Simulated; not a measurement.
Reactions of C₄H₉B, SMILES `BC=CCC`.

Computed with an electronic-structure code on PBE0-D4/def2-TZVP structures; ΔE is electronic, products minus reactants. CCSD(T)/CBS is the MP2 limit (def2-TZVPP, def2-QZVPP) plus CCSD(T) − MP2 in def2-TZVPP, frozen cores. This one scheme is used for every species. Double bonds are as drawn, so ΔE can hold a change between cis and trans. DFT in def2-TZVPP. For Ga outer-core shells are correlated without core-valence functions, which leaves a few kJ/mol of doubt a bond. Scalar relativity is left out up to krypton. Each species was taken in one conformer, which may not be the lowest.

```csv
reaction,CCSD(T)/CBS(def2) (kcal/mol)
`B/C=C/CC` + `OBF` → `BOBF` + `C=CCC`,?
`B/C=C/CC` + `O[Si](O)(O)O` → `BO[Si](O)(O)O` + `C=CCC`,-23.1
`B/C=C/CC` + `OB[SiH3]` → `BBO` + `CC/C=C/[SiH3]`,?
`B/C=C/CC` + `[SiH3][GaH2]` → `B/C=[CH]\[GaH][SiH3]` + `CC`,-7.6
`B/C=C/CC` + `O[SiH2]S[SiH2]F` → `CO[SiH2]S[SiH2]F` + `B/C=C/C`,14.2
`B/C=C/CC` + `[AlH2][SiH3]` → `B/C=[CH]/[AlH][SiH3]` + `CC`,-6.6
`B/C=C/CC` + `OC(F)F` → `CCOC(F)F` + `BC=C`,13.7
`B/C=C/CC` + `N=C(N)O` → `C/N=C(\N)O` + `B/C=C/C`,4.3
`B/C=C/CC` + `CC(N)O` → `BNC(C)O` + `C=CCC`,?
`B/C=C/CC` + `CCC[SiH2]S` → `BC[SiH2]S` + `CC/C=C/CC`,-0.5
```

Task: Fill in the missing values. (Estimate.)

Result: Computed: `B/C=C/CC` + `OBF` → `BOBF` + `C=CCC`: -19.6 kcal/mol; `B/C=C/CC` + `OB[SiH3]` → `BBO` + `CC/C=C/[SiH3]`: +7.4 kcal/mol; `B/C=C/CC` + `CC(N)O` → `BNC(C)O` + `C=CCC`: -29.0 kcal/mol.

Largest T1 diagnostic: 0.014, for `OB[SiH3]`.

Wall times of runs on species here (5 to 18 atoms): PBE0-D4/def2-TZVPP single point (27 runs), 0.65 to 6.5 s each on 2 to 4 threads, plus one NVIDIA H100 GPU for 4 of the runs; PBE0-D4/def2-TZVP vibrational analysis (19 runs), 20 s to 4.1 min each on 2 to 4 threads. They ran on various AMD EPYC, Arm Neoverse and Intel Xeon processors (where recorded). Some hosts and some GPUs were shared, and the program was a development build.
